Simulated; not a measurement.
The numbers below are computed, except where a source is named.
Md VII, configuration [Rn] 5f9. Code: a radial shooting solver on a logarithmic mesh with Libxc functionals. Model: scalar-relativistic Kohn-Sham, LDA (Slater exchange, VWN5 correlation), spin-polarised, spherical densities, finite nucleus; open shells are filled with parallel spins first (spin-orbit coupling, left out, can overturn this in heavy ions); Fermi nuclear charge, rms radius 5.89 fm (estimated from 0.836 A^(1/3) + 0.57 fm).

Unscreened Slater integrals over Kohn-Sham orbitals (cm^-1). They are taken over the spin-up orbitals.

| integral | value |
|---|---|
| F0(5f,5f) | 211020 |
| F2(5f,5f) | 107200 |
| F4(5f,5f) | 70966 |
| F6(5f,5f) | 52484 |
| F0(5f,6p) | 161360 |
| F2(5f,6p) | 69685 |
| G2(5f,6p) | 39345 |
| G4(5f,6p) | 30450 |
| F0(5f,6s) | 184000 |
| G3(5f,6s) | 53397 |
| F0(6p,6p) | 140770 |
| F2(6p,6p) | 77714 |
| F0(6p,6s) | 152330 |
| G1(6p,6s) | 94485 |
| F0(6s,6s) | 169220 |

Derived for the open shells (J is the average intra-shell exchange parameter used in DFT+U). 5f: F4/F2 = 0.662, F6/F2 = 0.490, J = (286 F2 + 195 F4 + 250 F6)/6435 = 8954 cm^-1.

The calculation behind this needed 0.34 s of wall time on one thread (processor not recorded).
